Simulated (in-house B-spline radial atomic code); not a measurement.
# No48+: [Kr] 4d10 4f8

All numbers are computed (Dirac-Kohn-Sham BLYP, spherical fractional occupations; Fermi nucleus of rms radius 5.89892 fm) with a B-spline radial code for spherical atoms, not measured.

Screening seen three ways: the hydrogenic charge with the same mean radius, Z_r = [3n² - l(l+1)]/(2<r>), the one with the same energy, Z_e = n√(-2ε), and Slater's rules. Values are occupation-weighted means over j. An effective charge above Z reflects the relativistic contraction of the inner shells.

| shell | electrons | ε (eV) | <r> (bohr) | Z_r | Z_e | Slater |
| --- | --- | --- | --- | --- | --- | --- |
| 1s | 2 | -151610 | 0.01162 | 129.07 | 105.56 | 101.70 |
| 2s | 2 | -31191 | 0.04783 | 125.45 | 95.76 | 97.85 |
| 2p | 6 | -25982 | 0.04582 | 109.13 | 87.40 | 97.85 |
| 3s | 2 | -9641.7 | 0.1249 | 108.11 | 79.86 | 90.75 |
| 3p | 6 | -8196.6 | 0.13 | 96.12 | 73.63 | 90.75 |
| 3d | 10 | -6861.6 | 0.1207 | 86.96 | 67.37 | 80.85 |
| 4s | 2 | -3965.1 | 0.2619 | 91.65 | 68.29 | 74.25 |
| 4p | 6 | -3464 | 0.2803 | 82.05 | 63.83 | 74.25 |
| 4d | 10 | -2959 | 0.2867 | 73.24 | 58.99 | 62.85 |
| 4f | 8 | -2532.1 | 0.2674 | 67.31 | 54.57 | 53.55 |

The least bound orbital is 4f7/2 at -2521 eV, while the most diffuse is 4p3/2 (<r> = 0.2917 bohr against 0.2692 bohr): energy order and size order differ.

Spin-orbit splittings of the orbital energies (j = l + 1/2 above j = l - 1/2 when positive): 2p 6493 eV, 3p 1550 eV, 3d 294 eV, 4p 463 eV, 4d 85.37 eV, 4f 25.93 eV.

For the 1s electron the small component carries 16.3 % of the norm, the zero-frequency Breit interaction raises the level by 737.6 eV, self-energy by 541.8 eV, and vacuum polarisation lowers it by 159.5 eV.

The density falls to 0.001 bohr⁻³ at 0.8719 bohr; Σ<r²> = 2.6338 bohr² gives, by the non-relativistic formula and without the paramagnetism of open shells, a Langevin diamagnetic susceptibility of -2.086×10⁻⁶ cm³/mol.

Timing: the calculation behind this took 1.5 s (wall time) on one thread (processor not recorded).
